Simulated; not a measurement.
The nuclear charge of neutral darmstadtium is varied continuously with 110 electrons held in [Rn] 5f14 6d9 7s1 (a fixed model configuration). Method: scalar-relativistic Kohn-Sham, PBE, spin-polarised, spherical densities, point nucleus; open shells are filled with parallel spins first (spin-orbit coupling, left out, can overturn this in heavy ions); computed with a radial shooting solver on a logarithmic mesh with Libxc functionals. By the Hellmann-Feynman theorem dE/dZ = E(electron-nucleus)/Z, the electronic potential at the nucleus. The scalar-relativistic energy here is not variational (the density holds large components alone), so the two differ by a part that grows with Z.

[
 {"Z": "109.8", "E (hartree)": "-44580.0173", "E(electron-nucleus)/Z (hartree)": "-1082.27", "HOMO": "6d", "e(HOMO) (eV)": "-3.365", "<r> HOMO (bohr)": "1.994"},
 {"Z": "109.9", "E (hartree)": "-44690.7402", "E(electron-nucleus)/Z (hartree)": "-1084.39", "HOMO": "6d", "e(HOMO) (eV)": "-4.249", "<r> HOMO (bohr)": "1.969"},
 {"Z": "110", "E (hartree)": "-44801.6875", "E(electron-nucleus)/Z (hartree)": "-1086.52", "HOMO": "6d", "e(HOMO) (eV)": "-5.161", "<r> HOMO (bohr)": "1.945"},
 {"Z": "110.1", "E (hartree)": "-44912.8600", "E(electron-nucleus)/Z (hartree)": "-1088.65", "HOMO": "6d", "e(HOMO) (eV)": "-6.100", "<r> HOMO (bohr)": "1.923"},
 {"Z": "110.2", "E (hartree)": "-45024.2583", "E(electron-nucleus)/Z (hartree)": "-1090.79", "HOMO": "6d", "e(HOMO) (eV)": "-7.063", "<r> HOMO (bohr)": "1.902"},
 {"Z": "110.3", "E (hartree)": "-45135.8831", "E(electron-nucleus)/Z (hartree)": "-1092.93", "HOMO": "6d", "e(HOMO) (eV)": "-8.051", "<r> HOMO (bohr)": "1.882"},
 {"Z": "110.4", "E (hartree)": "-45247.7350", "E(electron-nucleus)/Z (hartree)": "-1095.08", "HOMO": "6d", "e(HOMO) (eV)": "-9.062", "<r> HOMO (bohr)": "1.863"},
 {"Z": "110.5", "E (hartree)": "-45359.8146", "E(electron-nucleus)/Z (hartree)": "-1097.24", "HOMO": "6d", "e(HOMO) (eV)": "-10.095", "<r> HOMO (bohr)": "1.844"},
 {"Z": "110.6", "E (hartree)": "-45472.1228", "E(electron-nucleus)/Z (hartree)": "-1099.40", "HOMO": "6d", "e(HOMO) (eV)": "-11.150", "<r> HOMO (bohr)": "1.827"},
 {"Z": "110.7", "E (hartree)": "-45584.6601", "E(electron-nucleus)/Z (hartree)": "-1101.57", "HOMO": "6d", "e(HOMO) (eV)": "-12.226", "<r> HOMO (bohr)": "1.810"},
 {"Z": "110.8", "E (hartree)": "-45697.4273", "E(electron-nucleus)/Z (hartree)": "-1103.74", "HOMO": "6d", "e(HOMO) (eV)": "-13.323", "<r> HOMO (bohr)": "1.794"},
 {"Z": "110.9", "E (hartree)": "-45810.4251", "E(electron-nucleus)/Z (hartree)": "-1105.92", "HOMO": "6d", "e(HOMO) (eV)": "-14.439", "<r> HOMO (bohr)": "1.779"},
 {"Z": "111", "E (hartree)": "-45923.6542", "E(electron-nucleus)/Z (hartree)": "-1108.11", "HOMO": "6d", "e(HOMO) (eV)": "-15.574", "<r> HOMO (bohr)": "1.764"}
]

The central difference of E at Z = 110 is -1110.599 hartree, to compare with the third column; the second derivative is -22.5 hartree.

Run times: 13 timed runs behind this took 0.56 to 0.59 s of wall time each (median 0.56 s), on one thread (processor not recorded).
